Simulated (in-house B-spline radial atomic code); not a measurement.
Successive ionisation energies of radium; each step leads to the configuration of the next row (after the last: [Kr] 4d3/2(4) 4d5/2(4)). Dirac energy differences include first-order Breit, QED and recoil terms. NIST's values go from ground level to ground level; the uncertainty of those that are theory runs from under 0.1 % in few-electron ions to several per cent in heavy many-electron ones. Computed with an all-electron radial atomic-structure program (B-spline basis): Dirac-Hartree-Fock, jj configuration that fills j = l - 1/2 first, finite nuclei.

A number in brackets counts the electrons of a j subshell.

```json
{"ion": "Ra24+", "configuration": "[Kr] 4d10 4f14 5s2 5p1/2(2)", "ionisation energy (eV)": "718.5", "tabulated value (eV)": "740", "tabulated kind": "tabulated theory", "computed minus tabulated (eV)": "-21.5", "highest orbital": "5p1/2", "largest mean radius (bohr)": "0.70183"}
{"ion": "Ra25+", "configuration": "[Kr] 4d10 4f14 5s2 5p1/2(1)", "ionisation energy (eV)": "752.4", "tabulated value (eV)": "770", "tabulated kind": "tabulated theory", "computed minus tabulated (eV)": "-17.6", "highest orbital": "5p1/2", "largest mean radius (bohr)": "0.69603"}
{"ion": "Ra26+", "configuration": "[Kr] 4d10 4f14 5s2", "ionisation energy (eV)": "?", "tabulated value (eV)": "?", "tabulated kind": "tabulated theory", "computed minus tabulated (eV)": "?", "highest orbital": "?", "largest mean radius (bohr)": "?"}
{"ion": "Ra27+", "configuration": "[Kr] 4d10 4f14 5s1", "ionisation energy (eV)": "873.7", "tabulated value (eV)": "900", "tabulated kind": "tabulated theory", "computed minus tabulated (eV)": "-26.3", "highest orbital": "5s1/2", "largest mean radius (bohr)": "0.6691"}
{"ion": "Ra28+", "configuration": "[Kr] 4d10 4f14", "ionisation energy (eV)": "1022.6", "tabulated value (eV)": "970", "tabulated kind": "tabulated theory", "computed minus tabulated (eV)": "52.6", "highest orbital": "4f7/2", "largest mean radius (bohr)": "0.37903"}
{"ion": "Ra29+", "configuration": "[Kr] 4d10 4f5/2(6) 4f7/2(7)", "ionisation energy (eV)": "1079.9", "tabulated value (eV)": "1040", "tabulated kind": "tabulated theory", "computed minus tabulated (eV)": "39.9", "highest orbital": "4f7/2", "largest mean radius (bohr)": "0.37655"}
{"ion": "Ra30+", "configuration": "[Kr] 4d10 4f5/2(6) 4f7/2(6)", "ionisation energy (eV)": "1138.2", "tabulated value (eV)": "1110", "tabulated kind": "tabulated theory", "computed minus tabulated (eV)": "28.2", "highest orbital": "4f7/2", "largest mean radius (bohr)": "0.37406"}
{"ion": "Ra31+", "configuration": "[Kr] 4d10 4f5/2(6) 4f7/2(5)", "ionisation energy (eV)": "1197.6", "tabulated value (eV)": "1180", "tabulated kind": "tabulated theory", "computed minus tabulated (eV)": "17.6", "highest orbital": "4f7/2", "largest mean radius (bohr)": "0.37159"}
{"ion": "Ra32+", "configuration": "[Kr] 4d10 4f5/2(6) 4f7/2(4)", "ionisation energy (eV)": "1258.1", "tabulated value (eV)": "1250", "tabulated kind": "tabulated theory", "computed minus tabulated (eV)": "8.1", "highest orbital": "4f7/2", "largest mean radius (bohr)": "0.36912"}
{"ion": "Ra33+", "configuration": "[Kr] 4d10 4f5/2(6) 4f7/2(3)", "ionisation energy (eV)": "1319.7", "tabulated value (eV)": "1320", "tabulated kind": "tabulated theory", "computed minus tabulated (eV)": "-0.3", "highest orbital": "4f7/2", "largest mean radius (bohr)": "0.36667"}
{"ion": "Ra34+", "configuration": "[Kr] 4d10 4f5/2(6) 4f7/2(2)", "ionisation energy (eV)": "1382.3", "tabulated value (eV)": "1390", "tabulated kind": "tabulated theory", "computed minus tabulated (eV)": "-7.7", "highest orbital": "4f7/2", "largest mean radius (bohr)": "0.36423"}
{"ion": "Ra35+", "configuration": "[Kr] 4d10 4f5/2(6) 4f7/2(1)", "ionisation energy (eV)": "?", "tabulated value (eV)": "?", "tabulated kind": "tabulated theory", "computed minus tabulated (eV)": "?", "highest orbital": "?", "largest mean radius (bohr)": "?"}
{"ion": "Ra36+", "configuration": "[Kr] 4d10 4f5/2(6)", "ionisation energy (eV)": "1528.2", "tabulated value (eV)": "1530", "tabulated kind": "tabulated theory", "computed minus tabulated (eV)": "-1.8", "highest orbital": "4f5/2", "largest mean radius (bohr)": "0.35939"}
{"ion": "Ra37+", "configuration": "[Kr] 4d10 4f5/2(5)", "ionisation energy (eV)": "1594.4", "tabulated value (eV)": "1610", "tabulated kind": "tabulated theory", "computed minus tabulated (eV)": "-15.6", "highest orbital": "4f5/2", "largest mean radius (bohr)": "0.3568"}
{"ion": "Ra38+", "configuration": "[Kr] 4d10 4f5/2(4)", "ionisation energy (eV)": "?", "tabulated value (eV)": "?", "tabulated kind": "tabulated theory", "computed minus tabulated (eV)": "?", "highest orbital": "?", "largest mean radius (bohr)": "?"}
{"ion": "Ra39+", "configuration": "[Kr] 4d10 4f5/2(3)", "ionisation energy (eV)": "1729.7", "tabulated value (eV)": "1750", "tabulated kind": "tabulated theory", "computed minus tabulated (eV)": "-20.3", "highest orbital": "4f5/2", "largest mean radius (bohr)": "0.35208"}
{"ion": "Ra40+", "configuration": "[Kr] 4d10 4f5/2(2)", "ionisation energy (eV)": "1798.9", "tabulated value (eV)": "1820", "tabulated kind": "tabulated theory", "computed minus tabulated (eV)": "-21.1", "highest orbital": "4f5/2", "largest mean radius (bohr)": "0.35017"}
{"ion": "Ra41+", "configuration": "[Kr] 4d10 4f5/2(1)", "ionisation energy (eV)": "1869.1", "tabulated value (eV)": "1880", "tabulated kind": "tabulated theory", "computed minus tabulated (eV)": "-10.9", "highest orbital": "4f5/2", "largest mean radius (bohr)": "0.34826"}
{"ion": "Ra42+", "configuration": "[Kr] 4d10", "ionisation energy (eV)": "2207.7", "tabulated value (eV)": "2208", "tabulated kind": "tabulated theory", "computed minus tabulated (eV)": "-0.3", "highest orbital": "4d5/2", "largest mean radius (bohr)": "0.34636"}
{"ion": "Ra43+", "configuration": "[Kr] 4d3/2(4) 4d5/2(5)", "ionisation energy (eV)": "2273.6", "tabulated value (eV)": "2271", "tabulated kind": "tabulated theory", "computed minus tabulated (eV)": "2.6", "highest orbital": "4d5/2", "largest mean radius (bohr)": "0.34481"}
```

(1) Fill in the row of Ra26+.

(2) Fill in the row of Ra35+.

(3) Fill in the row of Ra38+.

Results:

(1) ionisation energy (eV): 838.4; tabulated value (eV): 860; computed minus tabulated (eV): -21.6; highest orbital: 5s1/2; largest mean radius (bohr): 0.67395.

(2) ionisation energy (eV): 1446.0; tabulated value (eV): 1460; computed minus tabulated (eV): -14.0; highest orbital: 4f7/2; largest mean radius (bohr): 0.3618.

(3) ionisation energy (eV): 1661.5; tabulated value (eV): 1680; computed minus tabulated (eV): -18.5; highest orbital: 4f5/2; largest mean radius (bohr): 0.35423.

Time and hardware: 21 timed runs behind this needed 0.41 to 1.9 s of wall time each (median 0.74 s), on one thread (processor not recorded).
